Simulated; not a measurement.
Species: C6H11 (charge -1, singlet). It need not be the lowest isomer of its formula. Whether it binds its extra electron was not tested at this geometry. 
Coordinates optimised at B3LYP-D3(BJ)/def2-TZVP:
```
C
H 1 1.0968
H 1 1.0968 2 106.92
C 1 1.5255 2 109.65 3 118.81
C 4 1.3914 1 115.33 2 -150.15
H 5 1.0841 4 120.91 1 3.16
H 5 1.0852 6 117.27 4 179.09
C 4 1.3914 5 129.30 6 -179.47
H 8 1.0841 4 120.91 5 179.11
H 8 1.0852 9 117.27 4 -179.46
C 1 1.5329 2 108.59 3 -116.99
H 11 1.0932 1 108.38 2 -179.79
H 11 1.0933 12 106.53 1 -116.42
C 11 1.5281 12 110.00 13 -119.18
H 14 1.0949 11 111.04 12 -61.95
H 14 1.0949 15 107.18 11 121.43
H 14 1.0950 15 107.64 16 115.54
```
Charge -1, spin multiplicity 1.

Total electronic energies in hartree. Correlated levels leave the core frozen unless marked. No spin-orbit coupling. No relativistic terms. Basis-set limits of correlation are two-point, X^-3; Hartree-Fock from the larger set. [CCSD(T)-MP2]/basis is that difference in the basis named.

```tsv
level	program	energy (Eh)
HF/aug-cc-pVQZ	unnamed code	-233.62663
B3LYP-D3(BJ)/def2-TZVPD	unnamed code + dftd3	-235.33566
HSE06/def2-TZVPD	unnamed code	-234.98681
CAM-B3LYP-D4/def2-TZVPD	unnamed code + dftd4	-235.16851
B2GP-PLYP-D3(BJ)/def2-TZVPD	unnamed code + dftd3	-235.01939
B2GP-PLYP-D4/def2-TZVPD	unnamed code + dftd4	-235.01832
B2PLYP-D3(BJ)/def2-TZVPD	unnamed code + dftd3	-235.07200
RPA@PBE/cc-pVTZ	unnamed code	-235.30057
MP2/cc-pVTZ	unnamed code	-234.65640
RI-MP2/aug-cc-pVQZ	unnamed code	-234.75412
SCS-MP2/aug-cc-pVTZ	unnamed code	-234.68748
CCSD/6-31G	unnamed code	-234.02756
CCSD/cc-pVTZ	unnamed code	-234.71007
CCSD/cc-pVQZ	unnamed code	-234.78023
RI-MP2/CBS(aug-cc-pVTZ,aug-cc-pVQZ)+[CCSD(T)-MP2]/aug-cc-pVTZ	unnamed code	-234.8956
```

Totals of different functionals don't rank their quality; only differences between species are comparable.
